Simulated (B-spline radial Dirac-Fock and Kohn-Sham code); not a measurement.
Relativistic shifts of the levels of Md⁷³⁺

System: the Md⁷³⁺ ion in the configuration 1s2 2s2 2p6 3s2 3p6 3d10.

Both columns are ΔSCF binding energies of the configuration average from an atomic code on a B-spline grid: non-relativistic Hartree-Fock with a point nucleus, and Dirac-Fock with a finite nucleus and the Coulomb interaction alone, averaged over the two j levels with weights 2j+1.

```
shell  Hartree-Fock (eV)  Dirac-Fock (eV)  shift (eV)  shift (%)
   1s           127656.1         151819.2   +24163.08     +18.93
   2s            26738.2          33670.6    +6932.40     +25.93
   2p            26095.9          28616.2    +2520.29      +9.66
   3s            10309.5          12289.5    +1979.92     +19.20
   3p            10007.0          10852.9     +845.96      +8.45
   3d             9468.0           9564.0      +95.91      +1.01
```

Relativity binds 1s, 2s, 2p, 3s, 3p, 3d more strongly, among those listed most of all 2s in relative terms.

Values without a named source are computed, but for edge energies of neutral atoms, which are taken from tables.
